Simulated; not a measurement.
Reactions of `[F][Zr]([F])([F])[I]`.

Calculated with an electronic-structure code (gas phase, PBE0-D4/def2-TZVP geometries, no zero-point term in ΔE). CBS: MP2 limit from def2 TZ/QZ plus the TZ coupled-cluster correction, frozen cores. Elements past krypton have def2 core potentials. For I, In, Se, Zr outer-core shells are correlated without core-valence functions, which leaves a few kJ/mol of doubt a bond. Scalar relativity is left out up to krypton. One conformer a species, not always the lowest.

(1) Order these by ΔE at CCSD(T)/CBS, lowest first. (Estimate.)
A. `[F][Zr]([F])([F])[I]` + `C[N](C)[In]([Cl])[Cl]` → `C[N](C)[Zr]([F])([F])[F]` + `[Cl][In]([Cl])[I]`
B. `[F][Zr]([F])([F])[I]` + `C[Si](C)(F)[SeH]` → `[F][Zr]([F])([F])[SeH]` + `C[Si](C)(F)I`
C. `[F][Zr]([F])([F])[I]` + `CC(C)(C)N` → `CC(C)(C)[NH][Zr]([F])([F])[F]` + HI

Largest T1 diagnostic: 0.016, for `[F][Zr]([F])([F])[SeH]`.

Results:

(1) A (-12.4 kcal/mol), B (+4.8 kcal/mol), C (+16.4 kcal/mol).

Wall-clock times of runs on species here: PBE0-D4/def2-TZVP vibrational analysis (8 runs), 3.6 s to 5.1 min each. They ran on 2 to 4 threads of AMD EPYC 7R13 or Arm Neoverse V1 (where recorded), plus one NVIDIA H100 GPU for 3 of the runs. Some shared hosts and GPUs; development build.
